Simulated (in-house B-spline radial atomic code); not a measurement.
Orbital energies and mean radii along the 10-electron series, configuration [He] 2s2 2p6. The effective charge is n√(-2ε), a non-relativistic measure. Computed with an all-electron radial atomic-structure program (B-spline basis): Dirac-Hartree-Fock, average of the configuration, finite nuclei.

For ions that NIST doesn't list, the configuration is carried over from the isoelectronic series.

```csv
ion,Z,energy of 1s1/2 (Eh),mean radius of 1s1/2 (bohr),energy of 2s1/2 (Eh),mean radius of 2s1/2 (bohr),energy of 2p1/2 (Eh),mean radius of 2p1/2 (bohr),effective charge of 1s1/2
No92+,102,-5911.95,0.011606,-1443.21,0.047212,-1413.59,0.037554,108.74
Lr93+,103,-6058.74,0.011418,-1481.9,0.046429,-1451.91,0.036853,110.08
Rf94+,104,-6208.81,0.011231,-1521.56,0.045655,-1491.19,0.036159,111.43
Db95+,105,-6362.06,0.011047,-1562.18,0.044891,-1531.45,0.035474,112.8
Sg96+,106,-6518.6,0.010864,-1603.79,0.044137,-1572.74,0.034795,114.18
Bh97+,107,-6678.53,0.010684,-1646.43,0.043392,-1615.1,0.034124,115.57
Hs98+,108,-6842.07,0.010505,-1690.16,0.042655,-1658.58,0.033458,116.98
Mt99+,109,-7008.74,0.010329,-1734.91,0.041929,-1703.2,0.0328,118.4
Ds100+,110,-7179.27,0.010155,-1780.82,0.041211,-1749.05,0.032147,119.83
Rg101+,111,-7353.94,0.0099818,-1828,0.0405,-1796.17,0.031499,121.28
Cn102+,112,-7532.42,0.0098105,-1876.37,0.039797,-1844.63,0.030856,122.74
Fl104+,114,-7901.97,0.0094723,-1977.07,0.038413,-1945.81,0.029585,125.71
Mc105+,115,-8093.55,0.009305,-2029.54,0.037731,-1998.69,0.028955,127.23
Lv106+,116,-8289.46,0.0091395,-2083.41,0.037056,-2053.2,0.028329,128.76
Ts107+,117,-8490.37,0.008975,-2138.85,0.036387,-2109.44,0.027707,130.31
Og108+,118,-8696.27,0.0088116,-2195.89,0.035724,-2167.5,0.027087,131.88
```

Problem. How does the screening of 1s1/2 change?

Solution. Z less the effective charge goes from -6.74 at Z = 102 to -13.88 at Z = 118.

Timing: 16 timed runs behind this took 0.31 to 0.63 s of wall time each (median 0.36 s), on one thread (processor not recorded).
